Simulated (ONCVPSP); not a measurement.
**curium: ONCV pseudisation with PBE, scalar-relativistic reference atom.**

The input file (ONCVPSP 4.0.1):

```
# ATOM AND REFERENCE CONFIGURATION
# atsym  z   nc   nv     iexc    psfile
  Cm 96.00   13    6        4      upf
#
#   n    l    f
    1    0    2.00
    2    0    2.00
    2    1    6.00
    3    0    2.00
    3    1    6.00
    3    2   10.00
    4    0    2.00
    4    1    6.00
    4    2   10.00
    4    3   14.00
    5    0    2.00
    5    1    6.00
    5    2   10.00
    5    3    7.00
    6    0    2.00
    6    1    6.00
    6    2    1.00
    7    0    1.50
    7    1    0.50
#
# PSEUDOPOTENTIAL AND OPTIMIZATION
# lmax
    3
#
#   l,   rc,      ep,       ncon, nbas, qcut
    0    2.15    0.00    4    8    4.20
    1    2.40    0.00    3    6    4.80
    2    3.55    0.00    5   10    4.30
    3    1.10    0.00    4    8    8.70
#
# LOCAL POTENTIAL
# lloc, lpopt,  rc(5),   dvloc0
    3    5    1.10    0.00
#
# VANDERBILT-KLEINMAN-BYLANDER PROJECTORs
# l, nproj, debl
    0    2    2.90
    1    2    3.60
    2    1    1.80
    3    0    3.30
#
# MODEL CORE CHARGE
# icmod, fcfact, rcfact
    1    0.50    0.00
#
# LOG DERIVATIVE ANALYSIS
# epsh1, epsh2, depsh
   -4.00    5.00    0.02
#
# OUTPUT GRID
# rlmax, drl
    6.00    0.01
#
# TEST CONFIGURATIONS
# ncnf
    4
# nvcnf
#   n    l    f
    6
    5    3    7.00
    6    0    2.00
    6    1    6.00
    6    2    1.00
    7    0    2.00
    7    1    0.00
#
    6
    5    3    7.00
    6    0    2.00
    6    1    6.00
    6    2    1.00
    7    0    1.00
    7    1    0.00
#
    6
    5    3    7.00
    6    0    2.00
    6    1    6.00
    6    2    1.00
    7    0    0.00
    7    1    0.00
#
    6
    5    3    7.00
    6    0    2.00
    6    1    6.00
    6    2    2.00
    7    0    1.00
    7    1    0.00
#
```

Command:

```bash
oncvpsp.x < Cm.dat > Cm.out
```

Output (shortened: citation, most of the input echo, consistency checks and plot data are left out):

```
ONCVPSP  (Optimized Norm-Conservinng Vanderbilt PSeudopotential)
scalar-relativistic version 4.0.1

#   n    l    f        energy (Ha)
    1    0    2.00    -4.7401744E+03
    2    0    2.00    -9.0112576E+02
    2    1    6.00    -7.3591624E+02
    3    0    2.00    -2.3074866E+02
    3    1    6.00    -1.8539694E+02
    3    2   10.00    -1.4886219E+02
    4    0    2.00    -6.0384658E+01
    4    1    6.00    -4.5611351E+01
    4    2   10.00    -3.1715986E+01
    4    3   14.00    -1.7313211E+01
    5    0    2.00    -1.3785721E+01
    5    1    6.00    -9.1247661E+00
    5    2   10.00    -4.4778670E+00
    5    3    7.00    -2.7947914E-01
    6    0    2.00    -2.0899101E+00
    6    1    6.00    -9.8342860E-01
    6    2    1.00    -9.6411020E-02
    7    0    1.50    -1.8496950E-01
    7    1    0.50    -5.4429777E-02

Reference configufation results
  iterations    32
  all-electron total energy (Ha)   -3.12255921D+04

Begin loop to  construct optimized pseudo wave functions
and semi-local pseudopoentials for all angular momenta

Calculating optimized projector #   1

 for l=   0

    Fraction of norm inside rc  0.955721
    Optimizing pswf for qcut=   4.20 a_B^-1,  ecut=   8.81 Ha
    Residual kinetic energy error=  6.22D-04 Ha

    Energy error per electron        Cutoff
         Ha          eV             Ha
         0.01000     0.27211        4.70
         0.00100     0.02721        8.30
         0.00010     0.00272       32.97
         0.00001     0.00027       41.52

Calculating optimized projector #   2

 for l=   0

    Fraction of norm inside rc  0.071227
    Optimizing pswf for qcut=   4.20 a_B^-1,  ecut=   8.81 Ha
    Residual kinetic energy error=  5.83D-04 Ha

    Energy error per electron        Cutoff
         Ha          eV             Ha
         0.01000     0.27211        2.84
         0.00100     0.02721        8.15
         0.00010     0.00272       18.76
         0.00001     0.00027       46.07

Calculating optimized projector #   1

 for l=   1

    Fraction of norm inside rc  0.892983
    Optimizing pswf for qcut=   4.80 a_B^-1,  ecut=  11.51 Ha
    Residual kinetic energy error=  7.49D-06 Ha

    Energy error per electron        Cutoff
         Ha          eV             Ha
         0.01000     0.27211        4.30
         0.00100     0.02721        5.46
         0.00010     0.00272        7.66
         0.00001     0.00027       11.62

Calculating optimized projector #   2

 for l=   1

    Fraction of norm inside rc  0.027956
    Optimizing pswf for qcut=   4.80 a_B^-1,  ecut=  11.51 Ha
    Residual kinetic energy error=  3.29D-06 Ha

    Energy error per electron        Cutoff
         Ha          eV             Ha
         0.01000     0.27211        2.84
         0.00100     0.02721        4.35
         0.00010     0.00272        5.81
         0.00001     0.00027       10.38

Calculating optimized projector #   1

 for l=   2

    Fraction of norm inside rc  0.700154
    Optimizing pswf for qcut=   4.30 a_B^-1,  ecut=   9.26 Ha
    Residual kinetic energy error=  2.22D-07 Ha

    Energy error per electron        Cutoff
         Ha          eV             Ha
         0.01000     0.27211        4.01
         0.00100     0.02721        5.56
         0.00010     0.00272        6.77
         0.00001     0.00027        7.90

Calculating optimized projector #   1

 for l=   3

    Fraction of norm inside rc  0.490558
    Optimizing pswf for qcut=   8.70 a_B^-1,  ecut=  37.82 Ha
    Residual kinetic energy error=  8.35D-02 Ha

    Energy error per electron        Cutoff
         Ha          eV             Ha
         0.01000     0.27211      121.27
         0.00100     0.02721      214.03
         0.00010     0.00272      248.68
         0.00001     0.00027      365.06

Construct Vanderbilt / Kleinmman-Bylander projectors

B matrix Hermiticity error, ll=   0
   1   2    2.1620E-04

  Orthonormal projector coefficients  4.8746E+01  2.2720E+00

B matrix Hermiticity error, ll=   1
   1   2    5.1165E-05

  Orthonormal projector coefficients  1.2669E+01  7.6497E-01

Model core correction analysis
  based on d2Exc/dn_idn_j

d2excae - all-electron derivatives

   -1.576210D-02   -1.538320D-02   -1.150547D-02   -4.000235D-03
   -1.875711D-03   -4.803969D-04
   -1.538253D-02   -2.234930D-02   -1.769467D-02   -4.621713D-03
   -1.417383D-03   -6.448260D-04
   -1.150234D-02   -1.769515D-02   -1.995429D-02   -9.468374D-03
   -3.182742D-03   -6.112435D-04
   -4.063768D-03   -4.639003D-03   -9.640375D-03   -1.301369D-02
   -9.877321D-03   -1.384929D-03
   -2.002681D-03   -1.446945D-03   -3.496146D-03   -1.052350D-02
   -1.108427D-02   -1.861387D-03
   -5.751126D-04   -6.621911D-04   -8.163700D-04   -2.491206D-03
   -3.110002D-03   -6.848724D-04

d2excps - pseudofunction derivatives with no core correction

   -2.942920D-02   -2.463624D-02   -1.681682D-02   -4.635107D-03
   -2.581284D-03   -7.761683D-04
   -2.463466D-02   -2.924747D-02   -1.873986D-02   -5.039084D-03
   -2.278818D-03   -7.143970D-04
   -1.681393D-02   -1.874028D-02   -1.992645D-02   -9.603492D-03
   -3.378703D-03   -6.363651D-04
   -4.698664D-03   -5.056377D-03   -9.775462D-03   -1.313127D-02
   -9.951579D-03   -1.397590D-03
   -2.708323D-03   -2.307941D-03   -3.692049D-03   -1.059782D-02
   -1.120023D-02   -1.873440D-03
   -8.709296D-04   -7.317532D-04   -8.414614D-04   -2.503940D-03
   -3.122054D-03   -6.868918D-04

rms 2nd derivative error    3.606229E-03

Polynomial model core charge

d2excps - pseudofunction derivatives with core correction

   -1.700565D-02   -1.592201D-02   -1.311488D-02   -4.385542D-03
   -1.823486D-03   -5.504527D-04
   -1.592147D-02   -1.723861D-02   -1.544111D-02   -4.824393D-03
   -1.132899D-03   -5.142391D-04
   -1.311181D-02   -1.544153D-02   -1.835041D-02   -9.462564D-03
   -3.129338D-03   -5.462846D-04
   -4.449088D-03   -4.841669D-03   -9.634512D-03   -1.309805D-02
   -9.925941D-03   -1.389485D-03
   -1.950480D-03   -1.162438D-03   -3.442678D-03   -1.057216D-02
   -1.106767D-02   -1.855762D-03
   -6.451940D-04   -5.315898D-04   -7.513690D-04   -2.495788D-03
   -3.104321D-03   -6.810555D-04

rms 2nd derivative error    1.139853E-03

Pseudoatom total energy  -97.653962

Diagnostic tests using Vanderbilt-Kleinman-Bylander pseudopotentials
  1 or more projectors used as specified by nproj input data

   l    rcore       rmatch      e in        delta e   norm test  slope test

   0   2.1554259   2.2208693  -2.0899101   0.0000009   1.0001515   1.0001433
   0   2.1554259   2.2208693  -0.1849695   0.0000019   1.0000388   1.0000345

   1   2.4004725   2.4733561  -0.9834286   0.0000092   1.0001068   1.0001180
   1   2.4004725   2.4733561  -0.0544298   0.0000009   1.0000319   1.0000268

   2   3.5625705   3.6707379  -0.0964110  -0.0000001   0.9999999   1.0000019

   3   1.1029587   1.1364469  -0.2794791   0.0000721   1.0000202   0.9999188

 Testing for bound ghosts
   n   l    E NL Schr. Eq   E Basis Diag.   E Cutoff

   1   0       -2.089909       -1.745890     57.01
   2   0       -0.184968       -0.122251     57.01

   2   1       -0.983419       -0.969188     27.08
   3   1       -0.054429        0.004607     27.08

       2                       -0.425448     34.92  WARNING - GHOST(-)
   3   2       -0.096411       -0.095645     34.92

 Testing for highly-localized positive-energy ghosts
       l    <radius>/rc     E Basis Diag.   E Cutoff

       0        0.865444        1.144276     57.01  WARNING - GHOST(+)

       1        0.242273        0.661021     27.08  WARNING - GHOST(+)

Test configuration 0

   n   l     f        eae           eps        diff
   1   0  2.0000-4740.17442138
   2   0  2.0000 -901.12575604
   2   1  6.0000 -735.91623601
   3   0  2.0000 -230.74865854
   3   1  6.0000 -185.39693534
   3   2 10.0000 -148.86219141
   4   0  2.0000  -60.38465816
   4   1  6.0000  -45.61135088
   4   2 10.0000  -31.71598575
   4   3 14.0000  -17.31321146
   5   0  2.0000  -13.78572105
   5   1  6.0000   -9.12476610
   5   2 10.0000   -4.47786703
   5   3  7.0000   -0.27947914   -0.27940702    7.21D-05
   6   0  2.0000   -2.08991010   -2.08990917    9.33D-07
   6   1  6.0000   -0.98342860   -0.98341941    9.19D-06
   6   2  1.0000   -0.09641102   -0.09641111   -8.91D-08
   7   0  1.5000   -0.18496950   -0.18496759    1.91D-06
   7   1  0.5000   -0.05442978   -0.05442887    9.12D-07

    Total energies and differences
      AE_ref= -3.12255921D+04  AE_tst= -3.12255921D+04  dif=  0.00D+00
      PS_ref= -9.76539619D+01  PS_tst= -9.76539619D+01  dif= -4.97D-13
      PSP excitation error=  4.97D-13

Test configuration 1

   n   l     f        eae           eps        diff
   1   0  2.0000-4740.14456048
   2   0  2.0000 -901.09617575
   2   1  6.0000 -735.88666350
   3   0  2.0000 -230.71916130
   3   1  6.0000 -185.36743884
   3   2 10.0000 -148.83270103
   4   0  2.0000  -60.35510509
   4   1  6.0000  -45.58179679
   4   2 10.0000  -31.68643659
   4   3 14.0000  -17.28367390
   5   0  2.0000  -13.75614870
   5   1  6.0000   -9.09517914
   5   2 10.0000   -4.44826456
   5   3  7.0000   -0.24988151   -0.24955081    3.31D-04
   6   0  2.0000   -2.05989006   -2.05965733    2.33D-04
   6   1  6.0000   -0.95364642   -0.95370828   -6.19D-05
   6   2  1.0000   -0.07374954   -0.07378324   -3.37D-05
   7   0  2.0000   -0.16635620   -0.16632189    3.43D-05

    Total energies and differences
      AE_ref= -3.12255921D+04  AE_tst= -3.12256561D+04  dif= -6.39D-02
      PS_ref= -9.76539619D+01  PS_tst= -9.77179193D+01  dif= -6.40D-02
      PSP excitation error=  2.88D-05

Test configuration 2

   n   l     f        eae           eps        diff
   1   0  2.0000-4740.38169311
   2   0  2.0000 -901.33230017
   2   1  6.0000 -736.12279464
   3   0  2.0000 -230.95495246
   3   1  6.0000 -185.60323064
   3   2 10.0000 -149.06846491
   4   0  2.0000  -60.59098764
   4   1  6.0000  -45.81767896
   4   2 10.0000  -31.92229946
   4   3 14.0000  -17.51950372
   5   0  2.0000  -13.99198447
   5   1  6.0000   -9.33104959
   5   2 10.0000   -4.68413929
   5   3  7.0000   -0.48560175   -0.48611813   -5.16D-04
   6   0  2.0000   -2.29636862   -2.29694754   -5.79D-04
   6   1  6.0000   -1.18986085   -1.18995591   -9.51D-05
   6   2  1.0000   -0.28776700   -0.28772133    4.57D-05
   7   0  1.0000   -0.36333840   -0.36340847   -7.01D-05

    Total energies and differences
      AE_ref= -3.12255921D+04  AE_tst= -3.12253936D+04  dif=  1.99D-01
      PS_ref= -9.76539619D+01  PS_tst= -9.74552927D+01  dif=  1.99D-01
      PSP excitation error= -1.37D-04

Test configuration 3

   n   l     f        eae           eps        diff
   1   0  2.0000-4740.65808961
   2   0  2.0000 -901.60723908
   2   1  6.0000 -736.39774501
   3   0  2.0000 -231.22917734
   3   1  6.0000 -185.87745222
   3   2 10.0000 -149.34267322
   4   0  2.0000  -60.86531688
   4   1  6.0000  -46.09200579
   4   2 10.0000  -32.19659781
   4   3 14.0000  -17.79373307
   5   0  2.0000  -14.26617465
   5   1  6.0000   -9.60530148
   5   2 10.0000   -4.95844782
   5   3  7.0000   -0.75912381   -0.76093991   -1.82D-03
   6   0  2.0000   -2.57127841   -2.57304651   -1.77D-03
   6   1  6.0000   -1.46269050   -1.46290757   -2.17D-04
   6   2  1.0000   -0.53375787   -0.53355748    2.00D-04

    Total energies and differences
      AE_ref= -3.12255921D+04  AE_tst= -3.12249220D+04  dif=  6.70D-01
      PS_ref= -9.76539619D+01  PS_tst= -9.69832848D+01  dif=  6.71D-01
      PSP excitation error= -5.80D-04

Test configuration 4

   n   l     f        eae           eps        diff
   1   0  2.0000-4740.12015905
   2   0  2.0000 -901.07022527
   2   1  6.0000 -735.86069966
   3   0  2.0000 -230.69376785
   3   1  6.0000 -185.34205592
   3   2 10.0000 -148.80716412
   4   0  2.0000  -60.32975728
   4   1  6.0000  -45.55641455
   4   2 10.0000  -31.66100847
   4   3 14.0000  -17.25831264
   5   0  2.0000  -13.73050304
   5   1  6.0000   -9.06929016
   5   2 10.0000   -4.42169830
   5   3  7.0000   -0.22304561   -0.22383300   -7.87D-04
   6   0  2.0000   -2.03144922   -2.03301729   -1.57D-03
   6   1  6.0000   -0.92801792   -0.92803252   -1.46D-05
   6   2  2.0000   -0.06042210   -0.06021905    2.03D-04
   7   0  1.0000   -0.15709160   -0.15727318   -1.82D-04

    Total energies and differences
      AE_ref= -3.12255921D+04  AE_tst= -3.12255614D+04  dif=  3.07D-02
      PS_ref= -9.76539619D+01  PS_tst= -9.76229672D+01  dif=  3.10D-02
      PSP excitation error= -2.65D-04
```

Note: ghosts flagged at negative energy: d at -11.6 eV; GHOST(+) flagged for p at 18.0 eV, s at 31.1 eV. A true bound ghost makes a file unfit for plane-wave use.

The run took about 6.7 s on one core of a shared server CPU.
